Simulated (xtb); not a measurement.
xtb input (GFN1-xTB):

```bash
xtb mol.xyz --gfn 1 --sp --chrg 1 --uhf 0
```
mol.xyz:
```
3

O     -0.00000000    -0.00000000    -1.03556991
Si     0.00000000     0.00000000     0.45356387
H      0.00000000     0.00000000     1.93466511
```

End of the output:

```
         :::::::::::::::::::::::::::::::::::::::::::::::::::::
         ::                     SUMMARY                     ::
         :::::::::::::::::::::::::::::::::::::::::::::::::::::
         :: total energy              -6.596293718883 Eh    ::
         :: gradient norm              0.027438686662 Eh/a0 ::
         :: HOMO-LUMO gap              4.907845359119 eV    ::
         ::.................................................::
         :: SCC energy                -6.649898081168 Eh    ::
         :: -> electrostatic           0.138410943413 Eh    ::
         :: repulsion energy           0.054015868289 Eh    ::
         :: dispersion energy         -0.000411506004 Eh    ::
         :: halogen bond corr.         0.000000000000 Eh    ::
         :: add. restraining           0.000000000000 Eh    ::
         :: total charge               1.000000000000 e     ::
         :::::::::::::::::::::::::::::::::::::::::::::::::::::

           -------------------------------------------------
          |                Property Printout                |
           -------------------------------------------------

    * Orbital Energies and Occupations

         #    Occupation            Energy/Eh            Energy/eV
      -------------------------------------------------------------
         1        2.0000           -1.0288214             -27.9957
         2        2.0000           -0.8944078             -24.3381
         3        2.0000           -0.8202205             -22.3193
         4        2.0000           -0.8202205             -22.3193
         5        2.0000           -0.7944359             -21.6177 (HOMO)
         6                         -0.6140759             -16.7099 (LUMO)
         7                         -0.5475023             -14.8983
         8                         -0.5475023             -14.8983
         9                         -0.4405468             -11.9879
        10                         -0.4405468             -11.9879
        11                         -0.3327085              -9.0535
        12                         -0.2095564              -5.7023
        13                         -0.2095564              -5.7023
        14                          0.3865746              10.5192
        15                          1.6590708              45.1456
      -------------------------------------------------------------
                  HL-Gap            0.1803600 Eh            4.9078 eV
             Fermi-level           -0.7042559 Eh          -19.1638 eV

  Mulliken/CM5 charges         n(s)   n(p)   n(d)
Note: The following floating-point exceptions are signalling: IEEE_DENORMAL
normal termination of xtb
     1O    -0.19479 -0.19841   1.650  4.545  0.000
     2Si    0.91480  0.83697   1.419  0.924  0.743
     3H     0.27999  0.36144   0.720  0.000  0.000

Wiberg/Mayer (AO) data.
largest (>0.10) Wiberg bond orders for each atom

 ---------------------------------------------------------------------------
     #   Z sym  total        # sym  WBO       # sym  WBO       # sym  WBO
 ---------------------------------------------------------------------------
     1   8 O    2.656 --     2 Si   2.523     3 H    0.133
     2  14 Si   3.310 --     1 O    2.523     3 H    0.787
     3   1 H    0.920 --     2 Si   0.787     1 O    0.133
 ---------------------------------------------------------------------------

Topologies differ in total number of bonds
Writing topology from bond orders to xtbtopo.mol

 dipole moment from electron density (au)
     X       Y       Z
  -0.0000   0.0000   3.3987  total (Debye):    8.639

           -------------------------------------------------
          | TOTAL ENERGY               -6.596293718883 Eh   |
          | GRADIENT NORM               0.027438686662 Eh/α |
          | HOMO-LUMO GAP               4.907845359119 eV   |
           -------------------------------------------------

------------------------------------------------------------------------
------------------------------------------------------------------------
 total:
 SCF:
```
